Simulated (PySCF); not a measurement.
C2H6O2, SMILES OCCO (connectivity only; charge and spin as stated), charge +1, multiplicity 2.

The structure is a stationary point at PBE-D3(BJ)/def2-SVP. The geometry has at least one imaginary mode, so it is a saddle point at that level. The spin state was assumed, not searched. Other conformers were not sampled.

Two levels are set side by side: PBE/def2-TZVP (PySCF) and ωB97X/def2-TZVP (PySCF). Same geometry, gas phase. Differences are taken from unrounded values.

```
quantity                     ωB97X
---------------------------  -----
α-spin orbital gap (eV)      14.31
β-spin orbital gap (eV)       6.71
mean polarisability (bohr³)   45.6
```

Problem. What does PBE give, and how far is it from ωB97X? (Estimate from the structure and the level; the computed values follow.)

Solution. 
```
quantity                      PBE  PBE minus ωB97X
---------------------------  ----  ---------------
α-spin orbital gap (eV)      7.25            -7.06
β-spin orbital gap (eV)      1.07            -5.64
mean polarisability (bohr³)  42.2             -3.3
```

Rough cost on one machine, each run with all the roots and properties that it gave: ωB97X against PBE about 1/3.
